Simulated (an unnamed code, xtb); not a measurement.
One start, two levels: GaBr3 (intended: SMILES [Br][Ga]([Br])[Br]), every atom displaced at random, sigma 0.30 A.

```xyz
4

Ga     0.0814     0.1436     0.2092
Br    -0.0190     0.7189    -2.0904
Br     1.7563     0.6215     1.9652
Br    -1.8189    -1.4841    -0.0840
```
Charge 0, spin multiplicity 1.

With GFN2-xTB in xtb the first stationary point (minimum) lies 15.0 kcal/mol below the start; the intended bonds are there; point group D3h.

Problem. What does B3LYP (VWN5)/def2-TZVP, restricted as run in the unnamed code give from the same start?

Solution. The same connectivity: the first stationary point (minimum) lies 21.8 kcal/mol below the start; the intended bonds are there; point group D3h.
Bonds (Å): Ga1–Br2 2.284, Ga1–Br3 2.284, Ga1–Br4 2.284; angles (°): Br2–Ga1–Br3 120.0, Br2–Ga1–Br4 120.0, Br3–Ga1–Br4 120.0.  Bonds are judged by distance (1.2 times the sum of covalent radii, 1.32 for bridging hydrogen, 1.5 where pieces are held stiffly; atoms across a flat four-ring of two O, N, S or halogen bridges, and doubly bridged s-block atoms, are not joined).
